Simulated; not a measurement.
Tm I, configuration [Xe] 4f13 6s2. Calculated with a radial shooting solver on a logarithmic mesh with Libxc functionals: scalar-relativistic Kohn-Sham, PBE, spin-unpolarised, spherical densities, finite nucleus; Fermi nuclear charge, rms radius 5.2256 fm.

Unscreened Slater integrals over Kohn-Sham orbitals (eV).

F0(4f,4f): 32.111
F2(4f,4f): 14.773
F4(4f,4f): 9.1826
F6(4f,4f): 6.5832
F0(4f,6s): 8.1268
G3(4f,6s): 0.25845
F0(4f,5p): 19.977
F2(4f,5p): 6.7046
G2(4f,5p): 3.6500
G4(4f,5p): 2.7500
F0(4f,5s): 22.900
G3(4f,5s): 4.3171
F0(6s,6s): 6.1912
F0(6s,5p): 7.8350
G1(6s,5p): 0.53117
F0(6s,5s): 7.9441
G0(6s,5s): 0.26062
F0(5p,5p): 16.666
F2(5p,5p): 8.9065
F0(5p,5s): 18.041
G1(5p,5s): 11.902
F0(5s,5s): 19.905

Derived for the open shells (J is the average intra-shell exchange parameter used in DFT+U). 4f: F4/F2 = 0.622, F6/F2 = 0.446, J = (286 F2 + 195 F4 + 250 F6)/6435 = 1.191 eV.

Run time: the run behind this took 0.5 s (wall time) on one thread (processor not recorded).
